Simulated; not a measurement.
Q: Charge is removed step by step from the 4s down level of Nb+, starting from [Ar] 3d10 4s(up 1, down 1) 4p6 4d4. Code: a radial shooting solver on a logarithmic mesh with Libxc functionals. Model: scalar-relativistic Kohn-Sham, PBE, spin-polarised, spherical densities, finite nucleus; open shells are filled with parallel spins first (spin-orbit coupling, left out, can overturn this in heavy ions); Fermi nuclear charge, rms radius 4.324 fm. At the starting occupation the eigenvalue is -63.320 eV. Estimate the energy to remove one whole electron from this level, the eigenvalue at the end, and how far E(n) bends from a straight line.

A: Delta-SCF 69.351 eV; final eigenvalue -75.785 eV; the deviation from the straight line is -1.562 eV at 0.5 electron removed, the largest on the grid computed. Slater's transition state (half an electron removed) gives 69.277 eV. Integrating minus the eigenvalue over the occupation (Janak's theorem) gives 69.368 eV. In this scalar-relativistic scheme the density is built from large components alone, so the theorem holds only approximately. The mean slope of the eigenvalue, de/dn, is 12.5 eV per electron.

Time and hardware: 9 timed runs behind this took 0.18 to 0.21 s of wall time each (median 0.19 s), on one thread (processor not recorded).
